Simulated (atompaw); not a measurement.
# PBE PAW (atompaw) dataset for molybdenum, scalar-relativistic all-electron reference.

atompaw 4.2.0.5 was run on this input:

```
Mo 42
GGA-PBE scalarrelativistic loggrid 1500 logderivrange -7 5 301
5 5 4 0 0 0
5 0 0.5
5 1 0.5
4 2 5
0 0 0
c
c
c
v
v
c
c
v
v
c
v
2
2.20 2.05 1.80 1.20
n
n
y
0.3
n
custom polynom2 7 10 vanderbiltortho sinc
bessel
1.20
2.20
1.95
2.20
2.20
2.20
PWSCFOUT
UPFDX 0.0125d0 UPFXMIN -7.d0 UPFZMESH 42.d0
END
```

Command:

```bash
atompaw < Mo.input > Mo.log
```

Resulting log (summary file):

```
Completed calculations for Mo (AE)

 Exchange-correlation type: GGA, Perdew-Burke-Ernzerhof

 Radial integration grid is logarithmic
 r0 =   2.0453037E-04 h =   8.5902757E-03   n =      1500 rmax =   8.0000000E+01

 Scalar relativistic calculation

 AEatom converged in  33 iterations
   nz     =  42.00
   delta  =       4.923683456968E-15

 All Electron Orbital energies:
  n  l      occupancy      energy
  1  0      2.0000000E+00 -1.4569924E+03
  2  0      2.0000000E+00 -2.0581881E+02
  3  0      2.0000000E+00 -3.5074949E+01
  4  0      2.0000000E+00 -4.7814075E+00
  5  0      5.0000000E-01 -3.3541171E-01
  2  1      6.0000000E+00 -1.8399988E+02
  3  1      6.0000000E+00 -2.7924337E+01
  4  1      6.0000000E+00 -2.8811873E+00
  5  1      5.0000000E-01 -1.0440075E-01
  3  2      1.0000000E+01 -1.6291889E+01
  4  2      5.0000000E+00 -3.2492575E-01

 Total energy
   Total                    :    -8097.12528333906084

 ---
 Completed calculations for Mo (SC)

 Exchange-correlation type: GGA, Perdew-Burke-Ernzerhof

 Radial integration grid is logarithmic
 r0 =   2.0453037E-04 h =   8.5902757E-03   n =      1500 rmax =   8.0000000E+01

 Scalar relativistic calculation

 SCatom converged in   4 iterations
   nz     =  42.00
   delta  =       1.663697905855E-15

 Valence Electron Orbital energies:
  n  l      occupancy      energy
   4  0      2.0000000E+00 -4.7814075E+00
   5  0      5.0000000E-01 -3.3541171E-01
   4  1      6.0000000E+00 -2.8811873E+00
   5  1      5.0000000E-01 -1.0440075E-01
   4  2      5.0000000E+00 -3.2492575E-01

 Total energy
   Total                    :    -8097.12528336040305
   Valence                  :     -362.99552771340143

 PAW parameters:
       lmax =            2
         rc =    2.2060448327166613
        irc =         1082
   rc_shape =    2.0595189634594719
    rc_vloc =    1.8105028958801881
    rc_core =    1.2090144189238341
   Vloc: truncated form - Vps(r)=A.sin(qr)/r for r<rc
   Projector type: improved polynomial pseudization + Vanderbilt ortho.
   Sinc^2 compensation charge shape zeroed at   2.0595E+00

 Number of basis functions     6
 No.   n  nodes  l      Energy         Cp coeff         Occ
  1    4    3    0   -0.4781407E+01 -0.2810590E+00  0.2000000E+01
  2    5    4    0   -0.3354117E+00  0.1018991E+02  0.5000000E+00
  3    4    2    1   -0.2881187E+01 -0.2222774E+00  0.6000000E+01
  4    5    3    1   -0.1044008E+00  0.5276888E+02  0.5000000E+00
  5    4    1    2   -0.3249258E+00  0.1495266E+04  0.5000000E+01
  6  999    2    2    0.3000000E+00  0.8004662E+02  0.0000000E+00

 Eigenvalues of overlap operator (in the basis of projectors):
    1        1.73890118E-01
    2        4.80298342E-01
    3        1.07749049E+00
    4        3.76633628E+01
    5        5.45117662E+02
    6        1.17559764E+04

 Orbital leakage outside PAW augmentation regions
   orb  is_core?  %out_of_sphere
   1 0    T           0.00
   2 0    T           0.00
   3 0    T           0.00
   4 0    F           1.11
   5 0    F          87.35
   2 1    T           0.00
   3 1    T           0.00
   4 1    F           3.44
   5 1    F          96.73
   3 2    T           0.00
   4 2    F          31.87

 Summary of PAW energies
   Total valence energy     :   -362.99557298683533
   Smooth energy            :     37.90119310104917
   One center               :   -400.89676608788449
   Smooth kinetic           :     31.11983093726688
   Vloc energy              :      9.99237033816737
   Smooth exch-corr         :    -13.38772124215445
   One-center xc            :   -233.48378855371934
```

The run took about 10 s on one core of a shared server CPU.
